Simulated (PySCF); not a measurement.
Isomers of C7H12GaN, mass 179.023 u with the commonest isotopes. Method: PySCF, PBE0-D3(BJ)/def2-SVP geometry optimisation, gas phase. One conformer each, none proved a minimum here; rigid rotors.

Task: Order these by dipole moment, smallest first.
A. `[CH2:1]=[C:2]([CH3:3])[C@@H:4]([C:5]#[C:6][CH3:7])[NH:8][GaH2:9]` with C1–C2–C4–C5 -117°, C2–C4–N8–Ga9 -117°
B. `[CH3:1][Ga@@H-:2]([NH3+:3])[c:4]1[cH:5][cH:6][cH:7][cH:8][cH:9]1` with C1–Ga2–C4–C5 -11°
C. `[CH3:1][CH2:2][c:3]1[cH:4][cH:5][n+:6]([GaH3-:7])[cH:8][cH:9]1` with C1–C2–C3–C4 88°
D. `[CH3:1][C:2]#[C:3][C@H:4]1[CH2:5][CH2:6][N:7]([GaH2:8])[CH2:9]1` with C6–N7–Ga8–H -24° and 170°, C3–C4–C5–C6 88°, C4–C5–C6–N7 -1°, C5–C6–N7–Ga8 -94°, C6–N7–C9–C4 -48°
E. `[CH3:1][CH2:2][GaH2-:3][n+:4]1[cH:5][cH:6][cH:7][cH:8][cH:9]1` with C1–C2–Ga3–N4 56°, C2–Ga3–N4–C5 84°
F. `[CH3:1][N@@H+:2]([GaH3-:3])[c:4]1[cH:5][cH:6][cH:7][cH:8][cH:9]1` with C1–N2–C4–C5 -40°
G. `CC1=C(C)[N+]([GaH3-])=CC=C1`

Result: A (1.30 D), D (2.31 D), F (4.53 D), B (4.83 D), E (6.34 D), G (6.67 D), C (7.70 D).

Task: Order these by rotational constant C, largest first.
A. `Cc1ccc[n+]([GaH3-])c1C`
B. `[CH3:1][CH2:2][c:3]1[cH:4][cH:5][n+:6]([GaH3-:7])[cH:8][cH:9]1` with C1–C2–C3–C4 88°
C. `[CH3:1][C:2]#[C:3][C@H:4]1[CH2:5][CH2:6][N:7]([GaH2:8])[CH2:9]1` with C6–N7–Ga8–H -24° and 170°, C3–C4–C5–C6 88°, C4–C5–C6–N7 -1°, C5–C6–N7–Ga8 -94°, C6–N7–C9–C4 -48°
D. `[CH3:1][CH2:2][GaH2-:3][n+:4]1[cH:5][cH:6][cH:7][cH:8][cH:9]1` with C1–C2–Ga3–N4 56°, C2–Ga3–N4–C5 84°
E. `[CH2:1]=[C:2]([CH3:3])[C@@H:4]([C:5]#[C:6][CH3:7])[NH:8][GaH2:9]` with C1–C2–C4–C5 -117°, C2–C4–N8–Ga9 -117°
F. `[CH3:1][Ga@@H-:2]([NH3+:3])[c:4]1[cH:5][cH:6][cH:7][cH:8][cH:9]1` with C1–Ga2–C4–C5 -11°
G. `[CH3:1][N@@H+:2]([GaH3-:3])[c:4]1[cH:5][cH:6][cH:7][cH:8][cH:9]1` with C1–N2–C4–C5 -40°

Result: C (793.7 MHz), D (632.4 MHz), F (614.0 MHz), G (582.6 MHz), A (542.1 MHz), E (509.6 MHz), B (412.0 MHz).

Task: Order these by radius of gyration √(Σ m r²/M), smallest first.
A. `[CH2:1]=[C:2]([CH3:3])[C@@H:4]([C:5]#[C:6][CH3:7])[NH:8][GaH2:9]` with C1–C2–C4–C5 -117°, C2–C4–N8–Ga9 -117°
B. `[CH3:1][C:2]#[C:3][C@H:4]1[CH2:5][CH2:6][N:7]([GaH2:8])[CH2:9]1` with C6–N7–Ga8–H -24° and 170°, C3–C4–C5–C6 88°, C4–C5–C6–N7 -1°, C5–C6–N7–Ga8 -94°, C6–N7–C9–C4 -48°
C. `[CH3:1][CH2:2][c:3]1[cH:4][cH:5][n+:6]([GaH3-:7])[cH:8][cH:9]1` with C1–C2–C3–C4 88°
D. `[CH3:1][Ga@@H-:2]([NH3+:3])[c:4]1[cH:5][cH:6][cH:7][cH:8][cH:9]1` with C1–Ga2–C4–C5 -11°
E. `[CH3:1][N@@H+:2]([GaH3-:3])[c:4]1[cH:5][cH:6][cH:7][cH:8][cH:9]1` with C1–N2–C4–C5 -40°

Result: B (1.978 Å), D (2.234 Å), E (2.308 Å), A (2.398 Å), C (2.648 Å).

```
                         SMILES  point group  Ia (u·Å²)  Ib (u·Å²)  Ic (u·Å²)      κ  μa (D)  μb (D)  μc (D)
      CC#C[C@H]1CC[N]([GaH2])C1           C1     326.84     437.73     636.70  -0.04    0.70    2.18    0.26
[CH3][Ga@@H-]([NH3+])[c]1ccccc1           C1     211.09     752.51     823.03  -0.94    1.14    1.64    4.40
      C[N@@H+]([GaH3-])c1ccccc1           C1     231.57     808.64     867.41  -0.95    3.14    2.62    1.95
       C[CH2][GaH2-][n+]1ccccc1           C1     240.72     731.19     799.12  -0.92    6.17    1.28    0.73
         Cc1ccc[n+]([GaH3-])c1C            –     228.92     716.90     932.18  -0.80    6.66    0.25    0.04
   C=C(C)[C@@H](C#CC)[NH][GaH2]           C1     427.73     639.66     991.80  -0.17    1.10    0.60    0.35
         CCc1cc[n+]([GaH3-])cc1           Cs     119.45    1164.22    1226.54  -0.99    7.69    0.00    0.44
```

Timing: 7 timed runs behind this (PBE0-D3(BJ)/def2-SVP geometry optimisation; inputs of 21 atoms) took 3.5 to 31 min of wall time each (median 6 min), on one thread of various Arm Neoverse processors. The hosts were shared with other jobs.
